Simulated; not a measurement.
Isolated molecules relaxed with PBE0-D4/def2-TZVP; ΔE leaves out vibrations. CBS: MP2 limit from def2 TZ/QZ plus the TZ coupled-cluster correction, frozen cores. Functionals use def2-TZVPP. For Ge outer-core shells are correlated without core-valence functions, which leaves a few kJ/mol of doubt a bond. Scalar relativity is left out up to krypton. One conformer a species, not always the lowest.

Consider the formal exchange of groups at a Ge–C bond: `[CH3][GeH2][CH2]Cl` + `C[CH2][AlH][CH3]` → `[CH3][AlH][GeH2][CH3]` + `CCCCl`.

```csv
level,ΔE (kcal/mol),difference from CCSD(T)/CBS
r2SCAN-D4,-6.6,-0.6
PBE0-D4,-7.6,-1.6
ωB97X-V,-6.0,0.0
PBE,-7.8,-1.8
r2SCAN,-6.6,-0.6
PBE0,-7.8,-1.8
HF/def2-TZVPP,-7.0,-1.0
CCSD/def2-TZVPP,-6.1,-0.1
MP2/def2-QZVPP,-4.6,1.4
MP2/CBS(def2),-4.7,1.3
CCSD(T)/CBS,-6.0,0
```

Largest T1 diagnostic among the species: 0.011.

In def2-TZVPP, CCSD(T) changes the Hartree–Fock value by +1.1 kcal/mol (the triples alone add +0.1 kcal/mol) and MP2 changes it by +2.4 kcal/mol.

CCSD(T)/CBS has its own doubt, a few kJ/mol and more with outer-core shells, so smaller differences from it don't rank the levels.

Wall-clock times of runs on species here (11 to 13 atoms): PBE0-D4/def2-TZVPP single point (4 runs), 2 to 5.5 s each; CCSD(T)/def2-TZVPP single point (4 runs), 52 s to 7.6 min each. They ran on 2 to 4 threads of Arm Neoverse V1 or Intel Xeon at 2.8 GHz. The hosts were shared, so the times are rough. The program was a development build.
